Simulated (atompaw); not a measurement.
## Building the PAW (atompaw) potential for Te (Z = 52) (PBE, scalar-relativistic).

Te (Z = 52), PAW, made with atompaw 4.2.0.5 (PBE, scalar-relativistic). Core [Kr], reference 4d10 5s1.5 5p4.5. Waves: 5s (bound): rc 1.55 bohr; 5s channel at -0.3 Ry: rc 1.55 bohr; 5p (bound): rc 2.65 bohr; 5p channel at 1.35 Ry: rc 2.65 bohr; 4d (bound): rc 1.65 bohr; 4d channel at -2.4 Ry: rc 1.65 bohr. Local part: vpsmatchnc scheme with l = 3 at 0.5 Ry, radius 2.50 bohr. Core correction: smooth core density matched at 1.85 bohr. Augmentation charge: sinc compensation charge, radius 2.20 bohr; PAW radius 2.65 bohr; waves and projectors: custom polynom gramschmidtortho.

All-electron outer shells of the reference configuration (PBE, scalar-relativistic, ld1.x):

```tsv
shell	level (eV)	outermost node (bohr)	outermost maximum (bohr)
4s	-165.10	0.38	0.70
4p	-115.12	0.38	0.74
4d	-42.33	0.36	0.81
5s	-15.49	0.91	1.80
5p	-6.23	1.00	2.17
```

Is a potential produced?

No. atompaw 4.2.0.5 stopped with "atompaw: The overlap operator has at least one negative eigenvalue!": the overlap operator built from these waves and projectors is not positive definite.

Cost: the atompaw run behind this lasted 2.8 s of wall time on one thread (processor not recorded).
